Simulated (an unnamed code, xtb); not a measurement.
## Two isomers of C2H8ClNSi

We compare I, `C[Si@@H](Cl)CN`, a singlet, with II, `C[Si](C)(N)Cl`, a singlet. Both are isolated molecules in the gas phase, relaxed with B3LYP-D3(BJ)/def2-SVP; the shapes shown needn't be the lowest conformers.

I (Å):

```yaml
atoms:
  - { symbol: C, position_ang: [1.0374, -2.4195, 1.9110] }
  - { symbol: C, position_ang: [1.4046, 0.0346, 0.0446] }
  - { symbol: Cl, position_ang: [0.6751, -2.7750, -1.2763] }
  - { symbol: N, position_ang: [-0.0324, 0.2931, 0.1115] }
  - { symbol: Si, position_ang: [1.7133, -1.8122, 0.2785] }
  - { symbol: H, position_ang: [0.0094, -2.0442, 2.0289] }
  - { symbol: H, position_ang: [1.0291, -3.5186, 1.9660] }
  - { symbol: H, position_ang: [1.6460, -2.0317, 2.7448] }
  - { symbol: H, position_ang: [3.1575, -2.1343, 0.1059] }
  - { symbol: H, position_ang: [1.9173, 0.3875, -0.8770] }
  - { symbol: H, position_ang: [1.9084, 0.5435, 0.8879] }
  - { symbol: H, position_ang: [-0.5053, -0.1722, -0.6640] }
  - { symbol: H, position_ang: [-0.2337, 1.2885, 0.0206] }
```

II (Å):

```yaml
atoms:
  - { symbol: C, position_ang: [-1.0695, -1.9971, 1.4660] }
  - { symbol: C, position_ang: [-0.1065, -0.6581, -1.2006] }
  - { symbol: Cl, position_ang: [2.0301, -1.3482, 1.0679] }
  - { symbol: N, position_ang: [-0.3085, 0.8271, 1.3155] }
  - { symbol: Si, position_ang: [0.0456, -0.7314, 0.6609] }
  - { symbol: H, position_ang: [-0.8478, -3.0062, 1.0854] }
  - { symbol: H, position_ang: [-0.9228, -2.0136, 2.5578] }
  - { symbol: H, position_ang: [-2.1275, -1.7673, 1.2614] }
  - { symbol: H, position_ang: [0.1425, -1.6327, -1.6481] }
  - { symbol: H, position_ang: [0.5848, 0.0886, -1.6231] }
  - { symbol: H, position_ang: [-1.1329, -0.3863, -1.4950] }
  - { symbol: H, position_ang: [-0.3643, 0.9312, 2.3255] }
  - { symbol: H, position_ang: [0.1466, 1.6414, 0.9107] }
```

Question: Estimate E(II) − E(I) at the level CCSD(T)/def2-SVP + ΔMP2/def2-TZVPP.

Answer: Calculated at CCSD(T)/def2-SVP + ΔMP2/def2-TZVPP: E(II) − E(I) = −156.1 kJ/mol, so structure II lies lower.

How the difference moves with the method:

```tsv
level	geometry	E(II) − E(I) (kJ/mol)	departure from the last row (kJ/mol)	job, with rough time for the two
GFN2-xTB	GFN2-xTB	−83.2	+72.9	optimisation
HF/STO-3G	GFN2-xTB	−102.0	+54.1	single point, 3.1 s
r2SCAN-D4/def2-SVP	GFN2-xTB	−137.9	+18.2	single point, 15 s
B3LYP-D3(BJ)/def2-SVP	B3LYP-D3(BJ)/def2-SVP	−140.2	+15.9	optimisation, 4.5 min
HF/def2-SVP	B3LYP-D3(BJ)/def2-SVP	−145.4	+10.7	part of the CCSD(T) run
MP2/def2-SVP	B3LYP-D3(BJ)/def2-SVP	−146.8	+9.3	part of the CCSD(T) run
CCSD(T)/def2-SVP	B3LYP-D3(BJ)/def2-SVP	−138.6	+17.5	single point
CCSD(T)/def2-SVP + ΔMP2/def2-TZVPP	B3LYP-D3(BJ)/def2-SVP	−156.1		single point, 2.3 min
```

As drawn, II has 1 N–Si, 1 C–H in place of 1 C–N, 1 Si–H.

None of the levels shown reverses the order. The largest departure from CCSD(T)/def2-SVP + ΔMP2/def2-TZVPP is that of GFN2-xTB, 72.9 kJ/mol. The last row adds to CCSD(T) the change of the MP2 difference between the two basis sets, here −17.5 kJ/mol, a large step that makes the value less sure.

With thermal terms from frequencies at re-optimised GFN2-xTB minima (ideal gas, soft modes damped towards free rotors, one conformer each, 298.15 K, 1 atm): on the last row, ΔE + ΔZPE = −154.3, ΔH = −152.2, ΔG = −155.9 kJ/mol.

The correlated steps freeze 13 core orbitals. Mirror images aren't counted in ΔG. Run with the unnamed code, xtb 6.7.1; the last row on 2 threads of Intel(R) Xeon(R) Processor @ 2.50GHz (Skylake/Cascade Lake) on a shared host.

Wall-clock times with 13 atoms in the input: unnamed code (10 runs), 1.5 s to 2.7 min each. They ran on 2 threads of Intel Xeon at 2.5 GHz (Skylake/Cascade Lake). The times give a sense of scale. The machines were shared with other jobs. The unnamed code was a development build.
